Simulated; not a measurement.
Consider the formal exchange of groups at the Sn–C bond: `N#[C][Sn]([C]#N)([C]#N)[C]#N` + `C=N` → `N#[C][SnH]([C]#N)[C]#N` + `C=NC#N`.

Program: an electronic-structure code. Geometries: PBE0-D4/def2-TZVP. ΔE: electronic, gas phase. CBS: MP2 limit from def2 TZ/QZ plus the TZ coupled-cluster correction, frozen cores. This one scheme is used for every species. DFT in def2-TZVPP. def2 core potentials past Kr. For Sn outer-core shells are correlated without core-valence functions, which leaves a few kJ/mol of doubt a bond.

```csv
species,LC-ωPBE energy (Eh)
`N#[C][Sn]([C]#N)([C]#N)[C]#N`,-585.52259
`C=N`,-94.60276
`N#[C][SnH]([C]#N)[C]#N`,-493.32795
`C=NC#N`,-186.79134
```

Work out ΔE.

ΔE = (-493.32795) + (-186.79134) − (-585.52259) − (-94.60276) = 0.00606 Eh = +15.9 kJ/mol. CCSD(T)/CBS gives +36.6 kJ/mol.

Largest T1 diagnostic among the species: 0.016.

At CCSD(T), def2-SVP lies −14.0 kJ/mol from the extrapolated value and def2-TZVPP −2.0 kJ/mol. From BLYP to BHLYP (50 % exact exchange), in def2-TZVPP and without D4, ΔE moves by +6.9 kJ/mol.

Wall-clock times of runs on species here: PBE0-D4/def2-TZVP vibrational analysis (3 runs), 11 s to 2.5 min each. They ran on 2 to 4 threads of Arm Neoverse V2 (where recorded). Some shared hosts; development build.
